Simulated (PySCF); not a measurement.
Isomers of C7H8F2, mass 130.059 u with the commonest isotopes. Computed with PBE0/pcSseg-1 in PySCF (dipole) on a GFN2-xTB geometry, gas phase. One conformer each, none proved a minimum here; rigid rotors.

Problem. Order these by rotational constant C, largest first.
A. `[F:1][CH:2]([F:3])[C:4]1=[CH:5][CH:6]=[CH:7][CH2:8][CH2:9]1` with F1–C2–C4–C5 115°, C4–C5–C6–C7 15°, C6–C7–C8–C9 -32°, C7–C8–C9–C4 44°, C2–C4–C9–C8 151°
B. `[F:1][CH:2]([F:3])[C@@:4]12[C@H:5]3[CH2:6][C@@H:7]1[C@@H:8]2[CH2:9]3` with F1–C2–C4–C5 -59°
C. `[F:1][CH:2]([F:3])[C:4]1=[CH:5][C@@H:6]2[CH2:7][C@@H:8]2[CH2:9]1` with F1–C2–C4–C5 117°
D. `[F:1][CH:2]([F:3])[C@@:4]12[CH:5]=[CH:6][CH2:7][C@@H:8]1[CH2:9]2` with F1–C2–C4–C5 79°
E. `C/C(F)=C1/CC/C1=C/F`

Solution. B (1186 MHz), D (1086 MHz), C (953.8 MHz), A (897.6 MHz), E (849.6 MHz).

Problem. Order these by out-of-plane moment Σ m c² = (Ia + Ib − Ic)/2, largest first.
A. `[F:1][CH:2]([F:3])[C@@:4]12[C@H:5]3[CH2:6][C@@H:7]1[C@@H:8]2[CH2:9]3` with F1–C2–C4–C5 -59°
B. `C1CC(/C1=C(\C)F)=C/F`
C. `[F:1][CH:2]([F:3])[C:4]1=[CH:5][CH:6]=[CH:7][CH2:8][CH2:9]1` with F1–C2–C4–C5 115°, C4–C5–C6–C7 15°, C6–C7–C8–C9 -32°, C7–C8–C9–C4 44°, C2–C4–C9–C8 151°
D. `[F:1][CH:2]([F:3])[C:4]1=[CH:5][C@@H:6]2[CH2:7][C@@H:8]2[CH2:9]1` with F1–C2–C4–C5 117°
E. `[F:1][CH:2]([F:3])[C@@:4]12[CH:5]=[CH:6][CH2:7][C@@H:8]1[CH2:9]2` with F1–C2–C4–C5 79°

Solution. A (55.14 u·Å²), E (44.45 u·Å²), D (38.42 u·Å²), C (21.15 u·Å²), B (4.72 u·Å²).

Problem. Order these by dipole moment, smallest first.
A. `C/C(F)=C1/CC/C1=C/F`
B. `[F:1][CH:2]([F:3])[C@@:4]12[C@H:5]3[CH2:6][C@@H:7]1[C@@H:8]2[CH2:9]3` with F1–C2–C4–C5 -59°
C. `[F:1][CH:2]([F:3])[C:4]1=[CH:5][CH:6]=[CH:7][CH2:8][CH2:9]1` with F1–C2–C4–C5 115°, C4–C5–C6–C7 15°, C6–C7–C8–C9 -32°, C7–C8–C9–C4 44°, C2–C4–C9–C8 151°

Solution. A (1.43 D), B (2.33 D), C (2.56 D).

```
                             SMILES  point group  Ia (u·Å²)  Ib (u·Å²)  Ic (u·Å²)      κ  μa (D)  μb (D)  μc (D)
FC(F)[C@@]12[C@H]3C[C@@H]1[C@@H]2C3           Cs     164.14     372.39     426.24  -0.82    1.97    0.00    1.24
          FC(F)[C@@]12C=CC[C@@H]1C2           C1     152.04     402.38     465.52  -0.85    2.30    0.08    0.69
                C/C(F)=C1/CC/C1=C/F            –     249.00     355.31     594.87  -0.03    1.14    0.86    0.00
                    FC(F)C1=CC=CCC1           C1     152.20     453.12     563.01  -0.82    2.17    0.59    1.23
         FC(F)C1=C[C@@H]2C[C@@H]2C1           C1     138.22     468.46     529.85  -0.91    2.23    0.23    1.38
```

Time and hardware: 5 timed runs behind this (PBE0/pcSseg-1 NMR shielding; inputs of 17 atoms) took 22 s to 1.9 min of wall time each (median 40 s), on one thread of various Intel Xeon processors (where recorded). Some hosts were shared, so the times are rough.
